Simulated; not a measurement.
Species: SiHClF, charge 0, doublet. SiHClF (SMILES F[SiH]Cl, doublet).
B3LYP-D3(BJ)/def2-TZVP minimum from the program:
```
Si
F 1 1.6025
H 1 1.4888 2 107.08
Cl 1 2.0590 3 108.25 2 116.77
```
Charge 0, spin multiplicity 2.

Atomisation energy term by term, kcal/mol (programs: the program). UHF or UKS for unpaired electrons; spin-orbit terms are left out. Correlated methods leave the cores frozen. Rows without X2C or -DK are non-relativistic. CBS(X,Y): correlation extrapolated as X^-3, Hartree-Fock from the larger set. A bracket is a step between two methods taken in the basis named. 'core' is core correlation in cc-pwCVTZ (1s frozen past Ne), 'X2C' scalar relativity in cc-pVTZ-DK, both at CCSD(T). Where a partner has so few electrons that a lower coupled-cluster level is exact, that level stands in.

```json
[
 {"term": "Hartree-Fock", "basis": "cc-pV(Q+d)Z", "kcal/mol": "227.21"},
 {"term": "CCSD correlation", "basis": "CBS(cc-pV(T+d)Z,cc-pV(Q+d)Z)", "kcal/mol": "69.42"},
 {"term": "(T)", "basis": "CBS(cc-pV(T+d)Z,cc-pV(Q+d)Z)", "kcal/mol": "5.98"},
 {"term": "CCSDT(Q) - CCSD(T)", "basis": "cc-pV(D+d)Z", "kcal/mol": "0.42"},
 {"term": "core correlation", "basis": "cc-pwCVTZ", "kcal/mol": "-0.10"},
 {"term": "scalar relativity", "basis": "X2C, cc-pVTZ-DK", "kcal/mol": "-1.01"},
 {"term": "minus zero-point energy", "basis": "B3LYP-D3(BJ)/def2-TZVP, harmonic", "kcal/mol": "-7.51"},
 {"term": "sum: D0", "basis": "", "kcal/mol": "294.4"}
]
```
